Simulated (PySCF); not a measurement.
Results of a calculation; reference values are marked as such.
## CH8Ge2NO2

CH8Ge2NO2 is a small molecule (built as: Ge site whose three back bonds go to OGeH3, NH2, OCH3), neutral, doublet. The structure, one conformer, was relaxed in the gas phase by PBE0-D3(BJ)/def2-SVP. No frequency run checks that it is a minimum.

SMILES: C[O][Ge]([NH2])[O][GeH3]

| atom | x (Å) | y (Å) | z (Å) |
| --- | --- | --- | --- |
| Ge1 | -0.612 | 0.543 | -0.826 |
| O2 | 0.800 | 0.827 | 0.233 |
| Ge3 | 2.488 | 0.279 | 0.102 |
| N4 | -1.683 | 2.029 | -0.720 |
| O5 | -1.655 | -0.682 | -0.045 |
| C6 | -1.129 | -1.773 | 0.655 |
| H7 | 2.571 | -1.211 | 0.491 |
| H8 | 3.288 | 1.146 | 1.085 |
| H9 | 2.992 | 0.475 | -1.343 |
| H10 | -2.666 | 1.813 | -0.878 |
| H11 | -1.408 | 2.805 | -1.318 |
| H12 | -1.955 | -2.275 | 1.184 |
| H13 | -0.377 | -1.470 | 1.406 |
| H14 | -0.661 | -2.521 | -0.013 |

EPR values by unrestricted B3LYP, IGLO-III on C N O, def2-TZVP-core on Ge, pcH-1 on H (-core: s and p functions uncontracted, three tight s functions added).

Task: Predict g and the largest hyperfine couplings. Where does the spin sit?

Result: g = 1.9969, 2.0005, 2.0029. The spin sits on Ge1 (61 %, bonded to 1 N + 2 O) by Mulliken populations.
| atom | isotope | isotropic (MHz) | dipolar, principal values (MHz) |
| --- | --- | --- | --- |
| Ge1 | 73Ge | -348.3 | -39.6, 19.2, 20.3 |
| O2 | 17O | -41.4 | -43.9, 21.3, 22.6 |
| O5 | 17O | -33.1 | -39.5, 19.5, 20.0 |
| N4 | 14N | 13.2 | -10.8, -10.6, 21.4 |
| H11 | 1H | -13.8 | -13.4, -3.9, 17.3 |
| H10 | 1H | -12.9 | -13.2, -2.6, 15.9 |

Task: How do the isotropic couplings move with BHandHLYP?

Result: Ge1 -348.3 to -372.4 MHz, O2 -41.4 to -45.1 MHz, O5 -33.1 to -38.4 MHz, N4 13.2 to 15.1 MHz.

Hyperfine couplings lack scalar relativity, which matters from Cu on.

Timing: of two timed runs behind this (inputs of 14 atoms), the shorter took 6.9 min of wall time and the longer 7.4 min, on one thread of Arm Neoverse V2. The hosts were shared with other jobs, which can slow a run.
